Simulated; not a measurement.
Fr I, 87 electrons, occupied as [Rn] 7s1.

Calculated with a radial shooting solver on a logarithmic mesh with Libxc functionals: scalar-relativistic Kohn-Sham, r2SCAN, spin-polarised, spherical densities, finite nucleus; open shells are filled with parallel spins first (spin-orbit coupling, left out, can overturn this in heavy ions); meta-GGA in the generalised Kohn-Sham scheme; Fermi nuclear charge, rms radius 5.6951 fm.

Energy parts (eV):
| part | energy |
|---|---|
| total | -659911.90 |
| kinetic | 759149.33 |
| electron-nucleus | -1657055.75 |
| Hartree | 249651.06 |
| exchange-correlation | -11656.54 |

Orbitals (lengths in bohr, moments of r in powers of bohr; r(90%) holds 90 % of the orbital's charge):
orbital	occ.	eigenvalue (eV)	<1/r>	r(90%)	<r^4>
1s up	1	-101428.2	111.3	0.0273	2.627e-07
1s down	1	-101428.2	111.3	0.0273	2.627e-07
2s up	1	-18589.36	26.23	0.0970	0.00003692
2s down	1	-18589.36	26.23	0.0970	0.00003692
2p up	3	-15716.87	22.50	0.0935	0.00003198
2p down	3	-15716.87	22.50	0.0935	0.00003198
3s up	1	-4598.992	9.713	0.235	0.001308
3s down	1	-4598.990	9.713	0.235	0.001308
3p up	3	-3786.215	8.648	0.245	0.001506
3p down	3	-3786.213	8.648	0.245	0.001506
3d up	5	-3016.913	8.063	0.230	0.001161
3d down	5	-3016.912	8.063	0.230	0.001161
4s up	1	-1120.694	4.206	0.501	0.02739
4s down	1	-1120.689	4.206	0.501	0.02738
4p up	3	-853.6134	3.750	0.541	0.03722
4p down	3	-853.6081	3.750	0.541	0.03722
4d up	5	-562.3445	3.381	0.580	0.04831
4d down	5	-562.3385	3.381	0.580	0.04831
4f up	7	-246.7375	3.017	0.621	0.06441
4f down	7	-246.7318	3.017	0.621	0.06441
5s up	1	-225.4612	1.832	1.06	0.5659
5s down	1	-225.4537	1.832	1.06	0.5658
5p up	3	-146.7174	1.584	1.21	0.9487
5p down	3	-146.7070	1.585	1.21	0.9482
5d up	5	-58.9322	1.272	1.52	2.361
5d down	5	-58.9072	1.272	1.52	2.360
6s up	1	-29.2560	0.7334	2.55	18.54
6s down	1	-29.2317	0.7325	2.55	18.61
6p up	3	-12.6791	0.5657	3.33	55.05
6p down	3	-12.6333	0.5690	3.29	50.76
7s up	1	-2.4343	0.2247	8.07	1798

The highest occupied level is 7s up at -2.434 eV. The electron density at the nucleus is 4.457e+06 e/bohr^3 (large components only). The density falls to 0.001 e/bohr^3 at r = 4.92 bohr. For comparison, the ionisation energy in NIST's Atomic Spectra Database is 4.073 eV (measured). In exact Kohn-Sham theory the highest level is minus the ionisation energy, but local and semilocal functionals leave it too shallow, through self-interaction and a potential that decays too fast; potentials with the right tail come closer.

Timing: the calculation behind this needed 0.31 s of wall time on one thread (processor not recorded).
